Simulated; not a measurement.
`C=[C]([SiH3])[GeH3]` + `[GeH3][SeH]` → `[GeH3][Se][GeH3]` + `C=C[SiH3]`  (ligand exchange at a Ge–C bond)

Calculated with an electronic-structure code (gas phase, PBE0-D4/def2-TZVP geometries, no zero-point term in ΔE). CCSD(T)/CBS adds triple-zeta CCSD(T) − MP2 to the extrapolated MP2 energy (def2 sets, frozen cores). Functionals use def2-TZVPP. B3LYP here is the variant with VWN-RPA as its local correlation; programs differ in this. For Ge, Se outer-core shells are correlated without core-valence functions, which leaves a few kJ/mol of doubt a bond. Scalar relativity is left out up to krypton.

`C=[C]([SiH3])[GeH3]`:

```xyz
12

C    -0.880   -0.387    1.357
C    -0.162   -0.054    0.282
Si    0.970    1.423    0.328
Ge   -0.318   -1.136   -1.333
H    -1.554   -1.242    1.372
H    -0.829    0.184    2.283
H     0.574    2.412   -0.712
H     2.371    1.010    0.042
H     0.905    2.062    1.670
H    -1.317   -2.274   -1.065
H     1.051   -1.724   -1.716
H    -0.813   -0.274   -2.507
```

`[GeH3][SeH]`:

Cartesian coordinates in Å:
```
Ge -0.451 -0.099 -0.384
Se 0.613 0.159 1.704
H 0.153 -1.285 -1.150
H -1.922 -0.370 -0.046
H -0.316 1.185 -1.215
H 1.923 0.410 1.091
```

`[GeH3][Se][GeH3]`:

```xyz
9

Ge    1.544    0.223   -0.776
Se    0.648    0.563    1.374
Ge   -1.514   -0.198    0.839
H     1.456   -1.264   -1.153
H     3.007    0.676   -0.701
H     0.770    1.062   -1.806
H    -1.457   -1.662    0.374
H    -2.116    0.672   -0.277
H    -2.339   -0.072    2.126
```

`C=C[SiH3]`:

```xyz
9

C     1.181    0.523   -0.846
C     0.474   -0.464   -0.305
Si   -1.043   -0.178    0.732
H     0.904    1.565   -0.709
H     2.065    0.339   -1.450
H     0.804   -1.487   -0.480
H    -2.230   -0.840    0.127
H    -1.291    1.284    0.832
H    -0.864   -0.742    2.099
```

| level | ΔE (kcal/mol) | difference from CCSD(T)/CBS |
| --- | --- | --- |
| PBE-D4 | -16.9 | -0.4 |
| r2SCAN-D4 | -17.3 | -0.8 |
| PBE0-D4 | -17.5 | -1.0 |
| B3LYP-D4 | -17.2 | -0.7 |
| ωB97X-V | -16.7 | -0.2 |
| ωB97M-V | -16.9 | -0.4 |
| B2PLYP | -17.1 | -0.6 |
| PBE | -17.1 | -0.6 |
| r2SCAN | -17.4 | -0.9 |
| PBE0 | -17.7 | -1.2 |
| B3LYP | -17.6 | -1.1 |
| HF/def2-TZVPP | -19.0 | -2.5 |
| MP2/def2-TZVPP | -16.3 | 0.2 |
| SCS-MP2/def2-TZVPP | -16.3 | 0.2 |
| CCSD/def2-TZVPP | -16.2 | 0.3 |
| CCSD(T)/def2-TZVPP | -15.9 | 0.6 |
| HF/def2-QZVPP | -19.0 | -2.5 |
| MP2/def2-QZVPP | -16.7 | -0.2 |
| SCS-MP2/def2-QZVPP | -16.6 | -0.1 |
| HF/CBS(def2) | -19.0 | -2.5 |
| MP2/CBS(def2) | -17.0 | -0.5 |
| CCSD/CBS(def2) | -16.8 | -0.3 |
| CCSD(T)/CBS | -16.5 | 0 |

Largest T1 diagnostic among the species: 0.012.

In def2-TZVPP, CCSD(T) changes the Hartree–Fock value by +3.1 kcal/mol (the triples alone add +0.3 kcal/mol) and MP2 changes it by +2.6 kcal/mol.

CCSD(T)/CBS has its own doubt, a few kJ/mol and more with outer-core shells, so smaller differences from it don't rank the levels.

Wall-clock times of runs on species here (6 to 12 atoms): PBE-D4/def2-TZVPP single point (4 runs), 1.6 to 2.9 s each; B3LYP-D4/def2-TZVPP single point (4 runs), 2.6 to 6 s each; B97M-V/def2-TZVPP single point (3 runs), 4.8 to 8 s each; wB97M-V/def2-TZVPP single point (4 runs), 6.5 to 14 s each; MP2/def2-QZVPP single point (4 runs), 12 to 31 s each; CCSD(T)/def2-TZVPP single point (4 runs), 19 s to 3.4 min each. They ran on 2 to 4 threads of Arm Neoverse N1 or Arm Neoverse V2 (where recorded). Some hosts were shared, so the times are rough. The program was a development build.
